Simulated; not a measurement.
Reactions of `CC(F)Br`.

Isolated molecules relaxed with PBE0-D4/def2-TZVP; ΔE leaves out vibrations. CCSD(T)/CBS is the MP2 limit (def2-TZVPP, def2-QZVPP) plus CCSD(T) − MP2 in def2-TZVPP, frozen cores. This one scheme is used for every species. Functionals use def2-TZVPP. B3LYP here is the variant with VWN-RPA as its local correlation; programs differ in this. def2 core potentials past Kr. For Au, Br, In outer-core shells are correlated without core-valence functions, which leaves a few kJ/mol of doubt a bond. Scalar relativity is left out up to krypton. Each species was taken in one conformer, which may not be the lowest. Close contacts that the SMILES don't draw, and that count in the energies: Br···B 2.28 Å in `BC(C)Br`.

```csv
reaction,B3LYP-D4 (kJ/mol),B2PLYP (kJ/mol),HF/CBS(def2) (kJ/mol),PBE0-D4 (kJ/mol)
`CC(F)Br` + H₂ → `CCF` + HBr,-64,-68,-92,-64
`CC(F)Br` + BH₃ → `BC(C)Br` + H–F,-93,-95,-60,-109
`CC(F)Br` + HCl → `FC(Cl)Br` + CH₄,39,41,54,41
`CC(F)Br` + CH₃SH → `CSC(C)F` + HBr,-12,-9,-5,-14
`CC(F)Br` + `[NH2][InH][NH2]` → `[CH3][In]([NH2])[NH2]` + `FCBr`,1,-2,6,3
`CC(F)Br` + `[OH][Au]` → `C[O][Au]` + `FCBr`,70,74,73,77
```

Q: Give the CCSD(T)/CBS values in the same order. (An estimate is asked.)

A: The calculation gave: -64, -111, 46, -14, -3, 83 kJ/mol.

Largest T1 diagnostic: 0.033, for `C[O][Au]`, so its coupled-cluster energy is less sure.

Wall-clock times of runs on species here (2 to 12 atoms): PBE0-D4/def2-TZVPP single point (17 runs), 0.05 to 4.2 s each; MP2/def2-QZVPP single point (9 runs), 5.5 to 31 s each. They ran on 2 to 4 threads of various AMD EPYC, Arm Neoverse and Intel Xeon processors (where recorded). Some hosts were shared, so the times are rough. The program was a development build.
